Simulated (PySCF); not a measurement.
Highest harmonic wavenumber (cm⁻¹) of eight silicon and germanium compounds: PBE-D3(BJ) beside B3LYP-D3(BJ), computed with PySCF for isolated molecules in the bases named; differences from unrounded values. The eight are the first of their class met in an unordered collection, after screening for sound electronic states; none was chosen by its value. Each level has its own optimised geometry.

| molecule | basis | B3LYP-D3(BJ) | PBE-D3(BJ) | difference |
|---|---|---|---|---|
| CH₈FN₃Si, SMILES N[Si](N)(N)CF | def2-SVP | 3667 | 3589 | -78 |
| C3H8OSi2, SMILES C(#C[SiH2]O)C[SiH3] | def2-SVP | 3872 | 3762 | -110 |
| C₃H₇FOSi, SMILES F/C=C\O[SiH2]C | def2-SVP | 3218 | … | … |
| Si(F)3(Et) (C2H5F3Si), SMILES CC[Si](F)(F)F | def2-SVP | 3121 | 3070 | -51 |
| Ge(H)2(Et)(NH2) (C₂H₉GeN), SMILES [CH2](C)[GeH2][NH2] | def2-SVP | 3605 | 3521 | -83 |
| CH8N2O2Si, SMILES O[Si](N)(O)NC | def2-SVP | 3881 | 3770 | -111 |
| C4H7NSi, SMILES CC1=CN=C[SiH2]1 | def2-SVP | 3153 | … | … |
| C2H6ClFSi, SMILES F[C@@H](Cl)C[SiH3] | def2-SVP | 3106 | … | … |

Some entries are withheld; supply them. (An estimate is asked for; the answer gives what the named calculation found.)


- C2H6ClFSi, SMILES F[C@@H](Cl)C[SiH3], PBE-D3(BJ): 3054
- C2H6ClFSi, SMILES F[C@@H](Cl)C[SiH3], difference: -52
- C₃H₇FOSi, SMILES F/C=C\O[SiH2]C, PBE-D3(BJ): 3141
- C₃H₇FOSi, SMILES F/C=C\O[SiH2]C, difference: -77
- C4H7NSi, SMILES CC1=CN=C[SiH2]1, PBE-D3(BJ): 3080
- C4H7NSi, SMILES CC1=CN=C[SiH2]1, difference: -74

PBE-D3(BJ) lies below B3LYP-D3(BJ) in 8 and above it in 0 of the eight; the mean signed difference is -80 and the largest -111 cm⁻¹.
